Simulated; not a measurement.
Geometry (Å), basis def2-TZVPD:
```xyz
5

O     -2.09899     0.33409     0.37068
C     -0.97246     0.15478     0.17174
B      0.48534    -0.07725    -0.08571
F      1.22606     0.90572    -0.58752
F      1.01839    -1.26296     0.19116
```

Output of a run of the program:

```
Functional definition: BLYP
integrals: 0.09 GiB planned
917 factors; their error is unknown
mean field: 0.89 GiB planned
mean field evaluation 1: about -9194.2129 eV, gradient 4.0e1 eV
mean field evaluation 2: about -9182.8504 eV, gradient 7.3e1 eV
mean field evaluation 4: about -9198.7865 eV, gradient 5.7e0 eV
mean field evaluation 8: about -9198.8799 eV, gradient 1.4e-1 eV
mean field evaluation 16: about -9198.8748 eV, gradient 4.7e-4 eV
mean field evaluation 32: about -9197.8792 eV, gradient 9.5e0 eV
mean field -9198.87484729 eV, -338.0524154166 hartree, gradient 2.8e-5 eV, S^2 0.751287; 4 other end points of the search recorded, 0 dependent functions left out
the calculation of the forces begins
reference -9198.87520496 eV, -338.0524285608 hartree; 19, 18 occupied and 175, 176 virtual orbitals, 917 factors
Total energy: -9198.87520496 eV, -338.0524285608 hartree
Atom 0 at    -2.098991     0.334092     0.370678 Å, force    -1.242163     0.197712     0.219364 eV/Å
Atom 1 at    -0.972464     0.154785     0.171735 Å, force     0.968063    -0.154084    -0.170958 eV/Å
Atom 2 at     0.485340    -0.077250    -0.085710 Å, force    -0.402661     0.064091     0.071109 eV/Å
Atom 3 at     1.226058     0.905720    -0.587523 Å, force     0.395896     0.546780    -0.275421 eV/Å
Atom 4 at     1.018387    -1.262963     0.191158 Å, force     0.280863    -0.654498     0.155906 eV/Å
Dipole moment:    -0.107500     0.017111     0.018984 e Å
```

Write an input that produces this run.

One answer among several that fit: 
Input:
```yaml
crystal:
  periodic: [false, false, false]
  atoms:
    - {symbol: O, position_ang: [-2.09899083, 0.33409153, 0.37067787]}
    - {symbol: C, position_ang: [-0.97246418, 0.15478488, 0.17173536]}
    - {symbol: B, position_ang: [0.48534028, -0.07725049, -0.08571019]}
    - {symbol: F, position_ang: [1.22605821, 0.90572018, -0.58752276]}
    - {symbol: F, position_ang: [1.01838738, -1.26296341, 0.19115785]}
basis:
  gaussian:
    orbitals: def2-TZVPD
hamiltonian:
  xc: {name: BLYP}
magnetization: {spin_polarized: true, initial_magnetization: 1}
output: {forces: true}
```
